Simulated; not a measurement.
Results of a calculation; reference values are marked as such.
The promethium ion Pm34+, 27 electrons, occupied as [Ne] 3s2 3p5.75 3d9 4d0.25 (fractional occupations, a model configuration).

Code: a radial shooting solver on a logarithmic mesh with Libxc functionals. Model: scalar-relativistic Kohn-Sham, PBE, spin-polarised, spherical densities, point nucleus; open shells are filled with parallel spins first (spin-orbit coupling, left out, can overturn this in heavy ions).

Energy parts (eV):
part                      energy
total                 -253479.19
kinetic                271445.62
electron-nucleus      -574882.03
Hartree                 54828.83
exchange-correlation    -4871.61

Orbitals (lengths in bohr, moments of r in powers of bohr; r(max) is where P^2 peaks):
orbital  occ.  eigenvalue (eV)   r(max)
1s up       1        -46460.24  0.01479
1s down     1        -46459.62  0.01479
2s up       1        -8717.110  0.08367
2s down     1        -8713.310  0.08366
2p up       3        -7940.097  0.06749
2p down     3        -7936.878  0.06747
3s up       1        -2888.381   0.2351
3s down     1        -2883.456   0.2352
3p up       3        -2643.943   0.2295
3p down  2.75        -2638.920   0.2296
3d up       5        -2323.574   0.1865
3d down     4        -2317.887   0.1866
4s up       0        -1398.261   0.5012
4s down     0        -1394.708   0.5012
4p up       0        -1304.621   0.5102
4p down     0        -1300.936   0.5102
4d up    0.25        -1181.734   0.5011
4d down     0        -1177.955   0.5011
4f up       0        -1064.178   0.4188
4f down     0        -1060.520   0.4193
5d up       0        -724.7349   0.9193

The highest occupied level is 4d up at -1181.7 eV. The configuration is held as typed, so some empty levels lie below it. The density falls to 0.001 e/bohr^3 at r = 1.04 bohr. Summed over all electrons, <r^2> = 1.255 bohr^2, which gives a Langevin (diamagnetic) susceptibility term of -0.994 x 10^-6 cm^3/mol. Spin moment in Bohr magnetons: 1.5.

The calculation behind this took 0.25 s of wall time on one thread (processor not recorded).
